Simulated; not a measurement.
Reaction (ligand exchange at a B–N bond): `NBN` + `OC[SiH2]F` → `NBOC[SiH2]F` + NH₃

Program: an electronic-structure code. Geometries: PBE0-D4/def2-TZVP. ΔE: electronic, gas phase. CBS: MP2 limit from def2 TZ/QZ plus the TZ coupled-cluster correction, frozen cores. This one scheme is used for every species. Functionals use def2-TZVPP. B3LYP here is the variant with VWN-RPA as its local correlation; programs differ in this. One conformer a species, not always the lowest.

`NBN`:

```xyz
8

N     0.596    1.102    0.000
B     0.340   -0.268   -0.210
N    -0.867   -0.888    0.168
H    -0.050    1.742    0.429
H     1.461    1.528   -0.276
H     1.188   -0.935   -0.734
H    -1.033   -1.864    0.011
H    -1.635   -0.415    0.611
```

`OC[SiH2]F`:

Cartesian coordinates in Å:
```
O 0.268 1.415 -0.980
C -0.579 0.348 -0.573
Si 0.169 -0.616 0.853
F 1.630 -1.077 0.364
H 1.120 1.048 -1.230
H -0.825 -0.318 -1.412
H -1.524 0.800 -0.254
H -0.616 -1.834 1.180
H 0.356 0.234 2.053
```

`NBOC[SiH2]F`:

Cartesian coordinates in Å:
```
N -1.122 2.109 -0.213
B -1.401 0.857 -0.773
O -0.635 -0.254 -0.540
C 0.506 -0.191 0.301
Si 1.209 -1.933 0.334
F 2.507 -1.933 1.277
H -0.348 2.303 0.398
H -1.701 2.907 -0.400
H -2.346 0.715 -1.493
H 1.248 0.520 -0.086
H 0.237 0.136 1.315
H 0.223 -2.881 0.904
H 1.625 -2.354 -1.024
```

NH₃:

Z-matrix (Å, degrees):
```
N
H 1 1.013
H 1 1.013 2 107.1
H 1 1.013 2 107.1 3 -114.5
```

```csv
level,ΔE (kJ/mol)
B3LYP-D4,-27.1
ωB97X-V,-26.5
B2PLYP,-26.9
HF/CBS(def2),-29.2
```

Task: What does CCSD(T)/CBS give? (Estimate.)

Result: Computed: -30.1 kJ/mol. The listed levels differ from it by 3.0, 3.6, 3.2, 0.9 kJ/mol.

Largest T1 diagnostic among the species: 0.012.

The D4 term adds −4.2 kJ/mol with B3LYP and −2.6 kJ/mol with PBE0; it sums over pairs of atoms, weighted by their polarisabilities, and B3LYP, whose exchange is more repulsive, gets the larger term.

CCSD(T)/CBS has its own doubt, a few kJ/mol and more with outer-core shells, so smaller differences from it don't rank the levels.

Wall times of runs on species here (4 to 13 atoms): PBE0-D4/def2-TZVPP single point (4 runs), 0.46 to 3.2 s each on 2 threads, plus one NVIDIA H100 GPU for one of the runs; wB97X-V/def2-TZVPP single point (4 runs), 1.9 to 9.5 s each on 2 threads, plus one NVIDIA H100 GPU for one of the runs; PBE0-D4/def2-TZVP relaxation (4 runs), 2.4 to 35 s each on 2 threads, plus one NVIDIA H100 GPU for one of the runs; PBE0-D4/def2-TZVP vibrational analysis (3 runs), 7.5 s to 2.2 min each on 2 threads. They ran on AMD EPYC 7R13 or Arm Neoverse V1 (where recorded). Some hosts and some GPUs were shared with other jobs. The program was a development build.
